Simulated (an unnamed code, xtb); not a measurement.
**C4H5FO3Si: which of two isomers lies lower**

Structure X: `O=C1OCC=C1O[SiH2]F`, a singlet. Structure Y: `O=C1CC(=O)O[Si@H](F)C1`, a singlet. Both are isolated molecules in the gas phase, relaxed with r2SCAN-D4/def2-SVP; the shapes shown needn't be the lowest conformers.

X (Å):

```yaml
atoms:
  - { symbol: C, position_ang: [-0.0332, -0.8744, 1.2436] }
  - { symbol: C, position_ang: [2.0275, -1.8098, 1.3352] }
  - { symbol: C, position_ang: [1.9272, -1.0363, 0.0584] }
  - { symbol: C, position_ang: [0.6976, -0.4869, 0.0188] }
  - { symbol: F, position_ang: [-1.5644, 1.7293, -2.1615] }
  - { symbol: O, position_ang: [-1.1668, -0.5437, 1.5141] }
  - { symbol: O, position_ang: [0.7624, -1.6491, 2.0014] }
  - { symbol: O, position_ang: [0.0928, 0.2840, -0.8760] }
  - { symbol: Si, position_ang: [-1.4928, 0.9021, -0.7691] }
  - { symbol: H, position_ang: [2.8166, -1.4395, 2.0134] }
  - { symbol: H, position_ang: [2.1948, -2.8908, 1.1828] }
  - { symbol: H, position_ang: [2.7260, -0.9564, -0.6792] }
  - { symbol: H, position_ang: [-2.5082, -0.1666, -0.8620] }
  - { symbol: H, position_ang: [-1.6254, 1.8944, 0.3171] }
```

Y (Å):

```xyz
14

C    -0.7551   -1.1639    0.5863
C     0.2416   -0.9222    1.7154
C     1.7054   -1.0028    1.2842
C    -0.7643   -0.0913   -0.4843
F     1.3070    1.7408   -1.2136
O    -1.4381   -2.1593    0.5360
O     2.5703   -1.4570    1.9714
O     1.9813   -0.5034    0.0447
Si    0.9770    0.1600   -1.1235
H     0.0869   -1.6531    2.5190
H     0.0922    0.0937    2.1260
H     1.3065   -0.4538   -2.4229
H    -1.4929   -0.3454   -1.2686
H    -1.0547    0.8729   -0.0267
```

Runs give these differences E(Y) − E(X): GFN2-xTB +0.306 eV; HF/STO-3G −1.045 eV (at GFN2-xTB geometries); r2SCAN-D4/def2-SVP//GFN2-xTB −0.949 eV.

Task: Estimate which is lower in electronic energy at CCSD(T)/def2-SVP + ΔMP2/def2-TZVPP, and by roughly how much.

Result: The CCSD(T)/def2-SVP + ΔMP2/def2-TZVPP calculation puts structure Y lower, by 0.952 eV.

Level by level:

```json
{"level": "GFN2-xTB", "geometry": "GFN2-xTB", "E(Y) − E(X) (eV)": "+0.306", "departure from the last row (eV)": "+1.257", "job, with rough time for the two": "optimisation"}
{"level": "HF/STO-3G", "geometry": "GFN2-xTB", "E(Y) − E(X) (eV)": "−1.045", "departure from the last row (eV)": "−0.094", "job, with rough time for the two": "single point, 0.44 s"}
{"level": "r2SCAN-D4/def2-SVP//GFN2-xTB", "geometry": "GFN2-xTB", "E(Y) − E(X) (eV)": "−0.949", "departure from the last row (eV)": "+0.003", "job, with rough time for the two": "single point, 3.6 s"}
{"level": "r2SCAN-D4/def2-SVP", "geometry": "r2SCAN-D4/def2-SVP", "E(Y) − E(X) (eV)": "−0.950", "departure from the last row (eV)": "+0.001", "job, with rough time for the two": "optimisation, 52 s"}
{"level": "HF/def2-SVP", "geometry": "r2SCAN-D4/def2-SVP", "E(Y) − E(X) (eV)": "−0.999", "departure from the last row (eV)": "−0.047", "job, with rough time for the two": "part of the CCSD(T) run"}
{"level": "MP2/def2-SVP", "geometry": "r2SCAN-D4/def2-SVP", "E(Y) − E(X) (eV)": "−1.097", "departure from the last row (eV)": "−0.145", "job, with rough time for the two": "part of the CCSD(T) run"}
{"level": "CCSD(T)/def2-SVP", "geometry": "r2SCAN-D4/def2-SVP", "E(Y) − E(X) (eV)": "−1.033", "departure from the last row (eV)": "−0.081", "job, with rough time for the two": "single point"}
{"level": "CCSD(T)/def2-SVP + ΔMP2/def2-TZVPP", "geometry": "r2SCAN-D4/def2-SVP", "E(Y) − E(X) (eV)": "−0.952", "departure from the last row (eV)": "", "job, with rough time for the two": "single point, 1.9 min"}
```

As drawn, Y has 1 C=O, 1 C–C, 1 C–Si, 1 C–H in place of 2 C–O, 1 C=C, 1 Si–H. Structure X has a 5-membered ring, Y a 6-membered ring.

GFN2-xTB puts the two in the other order. The largest departure from CCSD(T)/def2-SVP + ΔMP2/def2-TZVPP is that of GFN2-xTB, 1.257 eV. The last row adds to CCSD(T) the change of the MP2 difference between the two basis sets, here +0.081 eV.

With thermal terms from frequencies at re-optimised GFN2-xTB minima (ideal gas, soft modes damped towards free rotors, one conformer each, 298.15 K, 1 atm): the zero-point term adds +0.048 eV; ΔH is −0.897 and ΔG −0.921 eV.

The correlated steps freeze 13 core orbitals. Mirror images aren't counted in ΔG. Run with the unnamed code, xtb 6.7.1; the last row on 4 threads of Arm Neoverse V2 on a shared host.
